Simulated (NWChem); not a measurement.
Species: CH8InN; SMILES of its parts N.[CH3][InH2]

```xyz
11

In    -0.4323     0.1306    -0.0005
H     -1.2776    -0.1599     1.5031
H     -1.2780    -0.1599    -1.5038
C      1.2932     1.4670    -0.0009
H      0.9539     2.5148    -0.0033
H      1.9189     1.3202    -0.8949
H      1.9169     1.3233     0.8949
N      0.7798    -1.9572    -0.0006
H      1.3761    -2.0471    -0.8226
H      0.1376    -2.7490    -0.0014
H      1.3752    -2.0478     0.8219
```
Atoms are numbered in this order, from 1.

Level: PBE0/def2-SVP with def2 effective core potentials on In (NWChem), optimised geometry, unscaled harmonic frequencies. def2 effective core potentials on In; no spin-orbit coupling.

**Question.** List the harmonic frequencies with IR intensities, and the thermochemistry.

**Answer.** 
```csv
frequency (cm⁻¹),IR intensity (km/mol)
50,0.0
67,0.1
99,2.6
274,15.5
286,7.5
348,28.5
439,29.5
489,43.8
568,43.2
588,113.1
622,191.8
694,108.6
718,84.5
1147,136.9
1182,1.3
1434,1.5
1437,0.3
1629,18.1
1631,16.0
1728,400.4
1743,180.1
3054,17.6
3160,9.7
3163,13.2
3511,16.6
3645,40.0
3645,38.2
```

The zero-point energy is 53.4 kcal/mol, the thermal correction to the enthalpy at 298.15 K (with zero-point energy) is 58.8 kcal/mol and the heat capacity Cv comes out as 25.1 cal/(mol K). The entropy at 298.15 K and 1 atm (symmetry number 1) is 87.0 cal/(mol K).

Rigid rotor and harmonic oscillator; modes under 100 cm⁻¹ make the entropy uncertain.
